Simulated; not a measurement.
Input (PBE0/def2-SVP):

Input:
```yaml
crystal:
  periodic: [false, false, false]
  atoms:
    - {symbol: Al, position_ang: [1.04668160, 0.24044427, 0.15282659]}
    - {symbol: Cl, position_ang: [-0.52137777, 1.19312956, -1.25033127]}
    - {symbol: Cl, position_ang: [-0.27902580, -1.37699871, 1.13346388]}
basis:
  gaussian:
    orbitals: def2-SVP
hamiltonian:
  xc: {name: PBE0}
total_charge: -1
```

End of the output:

```
integrals: 0.01 GiB planned
478 factors; integrals over basis functions are off by at most 6.0e-4 eV
mean field: 0.14 GiB planned
mean field evaluation 1: about -31625.3316 eV, gradient 7.2e0 eV
mean field evaluation 2: about -31625.4253 eV, gradient 4.9e0 eV
mean field evaluation 4: about -31625.4869 eV, gradient 3.5e-1 eV
mean field evaluation 8: about -31625.5247 eV, gradient 5.5e-3 eV
mean field -31625.52473962 eV, -1162.2165976303 hartree, gradient 3.8e-5 eV, S^2 0.000000; 0 other end points of the search recorded, 0 dependent functions left out
reference -31625.52476100 eV, -1162.2165984163 hartree; 24, 24 occupied and 30, 30 virtual orbitals, 478 factors
Total energy: -31625.52476100 eV, -1162.2165984163 hartree
```
